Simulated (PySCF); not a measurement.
**Pa³⁺ (protactinium, charge +3) across methods**

[Rn] 5f2, one real determinant. All numbers are calculated (PySCF 2.14, the spin-free X2C one-electron Hamiltonian (Gaussian nucleus), in cc-pVDZ-X2C).

```csv
method,E (hartree),mean ε 6p α (eV),mean ε 6p β (eV),mean ε 5f α (eV),Σ⟨r²⟩ (bohr²),⟨S²⟩
LDA,-27193.70,-44.993,-44.155,-24.897,52.23,2.001
UHF,-27201.72693,-50.568,-49.149,-30.530,52.32,2.003
PBE,-27209.53,-44.764,-43.871,-24.943,52.25,2.001
r2SCAN,-27209.00,-45.221,-44.379,-25.249,52.21,2.002
```

Q: Estimate the same row for PBE0.

A: E (hartree) = -27208.96; mean ε 6p α (eV) = -46.509; mean ε 6p β (eV) = -45.528; mean ε 5f α (eV) = -26.579; Σ⟨r²⟩ (bohr²) = 52.17; ⟨S²⟩ = 2.001.

⟨L²⟩ = 24.01 against 30 for a pure H term, so this real determinant mixes terms. Spin-orbit coupling, absent here, splits the open shell strongly.
